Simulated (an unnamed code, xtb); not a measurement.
**CH7FNSi+: which of two conformers lies lower**

We compare a, `C[NH2+][SiH2]F`, a singlet, with b, `C[NH2+][SiH2]F`, a singlet. Both are isolated ions in the gas phase, relaxed with PBE0-D3(BJ)/def2-SVP.

a (Å):

```xyz
11

C    -0.6912    1.4244   -0.3488
F     2.1654    2.4710   -0.9534
N     0.4399    0.4675   -0.5604
Si    1.7907    1.1125   -1.7114
H    -1.1867    1.6093   -1.3105
H    -0.2866    2.3647    0.0449
H    -1.4093    0.9970    0.3617
H     0.0762   -0.4302   -0.9084
H     0.8675    0.2415    0.3485
H     2.8571    0.0990   -1.6352
H     1.0976    1.3441   -2.9903
```

b (Å):

```csv
atom,x (Å),y (Å),z (Å)
C,-1.2482,1.5390,-1.5661
F,1.7421,1.2456,1.1608
N,-0.5272,1.3143,-0.2778
Si,1.3427,1.5671,-0.3532
H,-0.8645,0.8407,-2.3210
H,-1.0812,2.5718,-1.8978
H,-2.3229,1.3700,-1.4252
H,-0.9132,1.9317,0.4501
H,-0.7164,0.3625,0.0663
H,1.8023,0.5389,-1.3028
H,1.4951,2.9904,-0.7012
```

Energies in hartree; the thermal terms are from PBE0-D3(BJ)/def2-SVP harmonic frequencies (ideal gas, rigid rotor, one conformer each, 298.15 K, 1 atm) and include the zero-point energy:

```
                              a           b
E, CCSD(T)/def2-SVP  −485.025741  −485.025059
    E, MP2/def2-SVP  −484.966429  −484.965809
  E, MP2/def2-TZVPP  −485.474326  −485.474138
  zero-point energy     0.089328     0.089227
       H(298 K) − E     0.096236     0.096241
       G(298 K) − E     0.059933     0.059500
```

**Question.** Correct the CCSD(T) difference for the basis set by the MP2 change, then work out ΔE, ΔE₀, ΔH and ΔG for a → b in kJ/mol (1 Eh = 2625.50 kJ/mol) and the equilibrium ratio [b]/[a].

**Answer.** 1. Differences b − a: CCSD(T) +0.000682, MP2 in the small set +0.000620, MP2 in the large set +0.000188 Eh.
2. ΔE = +0.000682 + (+0.000188 − (+0.000620)) = +0.000250 Eh = +0.66 kJ/mol.
3. ΔE₀ = ΔE + ΔZPE = +0.000250 + (−0.000101) Eh = +0.39 kJ/mol.
4. ΔH = ΔE + (+0.000005) Eh = +0.67 kJ/mol.
5. ΔG = ΔE + (−0.000433) Eh = −0.48 kJ/mol, so ΔS = (ΔH − ΔG)/T = +3.9 J/(mol K).
6. kT = 0.9442 mEh, so K = [b]/[a] = exp(−ΔG/kT) = exp(+0.19) ≈ 1.2.

The two are too close for this level to say which is favoured. An error of 4 kJ/mol in ΔG would change K by a factor of 5. Mirror images and further conformers aren't counted.

Other levels gave ΔE = +1.5 (PBE0-D3(BJ)/def2-SVP); +1.5 (HF/def2-SVP); +1.6 (MP2/def2-SVP); +1.8 (CCSD(T)/def2-SVP) kJ/mol. The correlated steps freeze 8 core orbitals. Programs: unnamed code.

Hardware: 14 runs behind this (inputs of 11 atoms), on 2 threads of Intel Xeon at 2.5 GHz (Skylake/Cascade Lake). The unnamed code was a development build.
